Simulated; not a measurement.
Consider the cleavage of the Si–Si bond: `[AlH2][SiH2][SiH2][SiH3]` + `CO[Si](O)(O)O` → `CO[Si](O)(O)O[SiH3]` + `[AlH2][SiH2][SiH3]`.

Computed with an electronic-structure code on PBE0-D4/def2-TZVP structures; ΔE is electronic, products minus reactants. CCSD(T)/CBS is the MP2 limit (def2-TZVPP, def2-QZVPP) plus CCSD(T) − MP2 in def2-TZVPP, frozen cores. Functionals use def2-TZVPP. B3LYP here is the variant with VWN-RPA as its local correlation; programs differ in this. One conformer a species, not always the lowest. Close contacts that the SMILES don't draw, and that count in the energies: H···Al 2.01 Å in `[AlH2][SiH2][SiH2][SiH3]`.

`[AlH2][SiH2][SiH2][SiH3]`:

Cartesian coordinates in Å:
```
Al -1.481 -1.190 0.621
Si -0.604 -0.537 -1.589
Si 0.594 1.328 -0.847
Si 1.224 0.390 1.197
H -2.573 -0.224 1.256
H -1.198 -2.628 1.234
H 0.382 -1.488 -2.179
H -1.590 -0.169 -2.644
H 1.772 1.826 -1.607
H -0.311 2.469 -0.537
H -0.031 -0.325 1.703
H 2.214 -0.707 1.049
H 1.600 1.257 2.344
```

`CO[Si](O)(O)O`:

Z-matrix (Å, degrees):
```
C
O 1 1.410
H 1 1.095 2 111.5
H 1 1.095 2 111.5 3 -121.2
H 1 1.091 2 108.1 3 119.4
Si 2 1.626 1 123.6 3 60.3
O 6 1.632 2 113.0 1 -57.9
O 6 1.632 2 102.4 1 179.8
O 6 1.632 2 113.1 1 57.5
H 7 0.958 6 116.3 2 -59.2
H 8 0.958 6 116.2 2 179.7
H 9 0.958 6 116.3 2 60.0
```

`CO[Si](O)(O)O[SiH3]`:

```xyz
15

C    -0.188    0.544    2.296
O     0.319    1.261    1.191
Si    0.119    0.816   -0.360
O    -1.412    0.937   -0.906
O     1.055    1.806   -1.250
O     0.506   -0.751   -0.500
Si    0.171   -2.093   -1.380
H    -1.283    0.527    2.288
H     0.146    1.043    3.207
H     0.180   -0.486    2.302
H    -1.728    1.814   -1.129
H     1.869    2.108   -0.845
H     1.306   -3.035   -1.214
H     0.012   -1.758   -2.818
H    -1.073   -2.732   -0.880
```

`[AlH2][SiH2][SiH3]`:

Cartesian coordinates in Å:
```
Al 2.120 0.633 0.191
Si 0.282 -0.914 -0.276
Si -1.766 0.175 0.053
H 2.696 1.563 -0.959
H 2.704 0.760 1.663
H 0.306 -2.105 0.622
H 0.306 -1.406 -1.685
H -2.924 -0.722 -0.210
H -1.859 0.666 1.455
H -1.865 1.352 -0.853
```

```csv
level,ΔE (kJ/mol),difference from CCSD(T)/CBS
PBE-D4,-59.6,32.9
r2SCAN-D4,-81.3,11.2
B3LYP-D4,-97.6,-5.1
ωB97M-V,-92.5,0.0
B2PLYP,-104.8,-12.3
PBE,-64.2,28.3
r2SCAN,-81.8,10.7
B3LYP,-105.5,-13.0
HF/def2-TZVPP,-147.6,-55.1
MP2/def2-TZVPP,-98.7,-6.2
SCS-MP2/def2-TZVPP,-109.8,-17.3
CCSD/def2-TZVPP,-102.7,-10.2
CCSD(T)/def2-TZVPP,-94.6,-2.1
MP2/def2-QZVPP,-98.4,-5.9
SCS-MP2/def2-QZVPP,-109.6,-17.1
HF/CBS(def2),-150.7,-58.2
CCSD(T)/CBS,-92.5,0
```

Largest T1 diagnostic among the species: 0.014.

From PBE to PBE0 (25 % exact exchange), in def2-TZVPP and without D4, ΔE moves by −9.8 kJ/mol. In def2-TZVPP, CCSD(T) changes the Hartree–Fock value by +53.0 kJ/mol (the triples alone add +8.1 kJ/mol) and MP2 changes it by +48.9 kJ/mol. The D4 term adds +7.9 kJ/mol with B3LYP and +3.8 kJ/mol with PBE0; it sums over pairs of atoms, weighted by their polarisabilities, and B3LYP, whose exchange is more repulsive, gets the larger term.

CCSD(T)/CBS has its own doubt, a few kJ/mol and more with outer-core shells, so smaller differences from it don't rank the levels.

Wall times of runs on species here (10 to 15 atoms): PBE-D4/def2-TZVPP single point (4 runs), 2.2 to 3.8 s each on 2 to 4 threads, plus one NVIDIA H100 GPU for one of the runs; r2SCAN-D4/def2-TZVPP single point (4 runs), 3.3 to 8 s each on 2 to 4 threads, plus one NVIDIA H100 GPU for one of the runs; B97M-V/def2-TZVPP single point (3 runs), 6.5 to 14 s each on 2 to 4 threads; wB97M-V/def2-TZVPP single point (4 runs), 4.6 to 20 s each on 2 to 4 threads, plus one NVIDIA H100 GPU for one of the runs; PBE0-D4/def2-TZVP relaxation (4 runs), 22 s to 2.6 min each on 2 to 4 threads, plus one NVIDIA H100 GPU for one of the runs; PBE0-D4/def2-TZVP vibrational analysis (3 runs), 96 s to 4 min each on 2 to 4 threads. They ran on various AMD EPYC, Arm Neoverse and Intel Xeon processors. The hosts and some GPUs were shared, so the times are rough. The program was a development build.
